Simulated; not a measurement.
Reaction (ligand exchange at the Si–C bond): `[SiH3]C1[SiH2]N[SiH2]1` + HI → `[SiH3]I` + `C1[SiH2]N[SiH2]1`

Program: an electronic-structure code. Geometries: PBE0-D4/def2-TZVP. ΔE: electronic, gas phase. CCSD(T)/CBS is the MP2 limit (def2-TZVPP, def2-QZVPP) plus CCSD(T) − MP2 in def2-TZVPP, frozen cores. Functionals use def2-TZVPP. def2 core potentials past Kr. For I outer-core shells are correlated without core-valence functions, which leaves a few kJ/mol of doubt a bond.

| level | ΔE (kcal/mol) |
| --- | --- |
| r2SCAN-D4 | -15.9 |
| HF/def2-QZVPP | -18.7 |
| SCS-MP2/def2-QZVPP | -16.2 |
| MP2/CBS(def2) | -16.9 |

Q: What does CCSD(T)/CBS give? (Best estimate.)

A: the program gave: -15.7 kcal/mol. The listed levels differ from it by -0.2, -3.0, -0.5, -1.2 kcal/mol.

Largest T1 diagnostic among the species: 0.011.

The D4 term adds +2.5 kcal/mol with B3LYP and +1.5 kcal/mol with PBE0; it sums over pairs of atoms, weighted by their polarisabilities, and B3LYP, whose exchange is more repulsive, gets the larger term. In def2-TZVPP, CCSD(T) changes the Hartree–Fock value by +4.6 kcal/mol (the triples alone add +0.5 kcal/mol) and MP2 changes it by +3.4 kcal/mol.

B3LYP here is the variant with VWN-RPA as its local correlation; programs differ in this.

CCSD(T)/CBS has its own doubt, a few kJ/mol and more with outer-core shells, so smaller differences from it don't rank the levels.

Wall times of runs on species here (2 to 14 atoms): CCSD(T)/def2-QZVPP single point, 2.6 s on 2 threads; CCSD(T)/def2-TZVPP single point (4 runs), 0.8 s to 16 min each on 2 to 4 threads. They ran on Arm Neoverse V1 or Arm Neoverse V2 (where recorded). Some hosts were shared, and the program was a development build.
